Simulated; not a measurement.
Reactions of `FB([SiH3])C[SiH3]`.

Gas-phase electronic energies from the program, PBE0-D4/def2-TZVP geometries. CBS: MP2 limit from def2 TZ/QZ plus the TZ coupled-cluster correction, frozen cores. DFT in def2-TZVPP. Scalar relativity is left out up to krypton. Each species was taken in one conformer, which may not be the lowest.

```tsv
reaction	PBE0-D4 (kJ/mol)	r2SCAN-D4 (kJ/mol)
`FB([SiH3])C[SiH3]` + `O[SiH2][AlH2]` → `[AlH2][SiH2]O[SiH3]` + `FBC[SiH3]`	-112	-121
`FB([SiH3])C[SiH3]` + `N[Si](N)(O)O` → `NB([SiH3])C[SiH3]` + `N[Si](O)(O)F`	-88	-88
`FB([SiH3])C[SiH3]` + `[NH2][Zn][OH]` → `[NH2][Zn][O][SiH3]` + `CB(F)[SiH3]`	-89	-96
`FB([SiH3])C[SiH3]` + `BC(=C)C` → `CB(F)[SiH3]` + `BC(=C)C[SiH3]`	14	14
`FB([SiH3])C[SiH3]` + `CO[SiH](O)Cl` → `CO[SiH](Cl)O[SiH3]` + `CB(F)[SiH3]`	-84	-90
```

(1) Give the CCSD(T)/CBS values in the same order. (An estimate is asked.)

Largest T1 diagnostic: 0.017, for `[NH2][Zn][OH]`.

Answers

(1) Computed: -127, -90, -98, 14, -94 kJ/mol.

Wall times of runs on species here: PBE0-D4/def2-TZVP vibrational analysis (10 runs), 61 s to 3.5 min each. They ran on 2 to 4 threads of various Arm Neoverse and Intel Xeon processors (where recorded). Some shared hosts; development build.
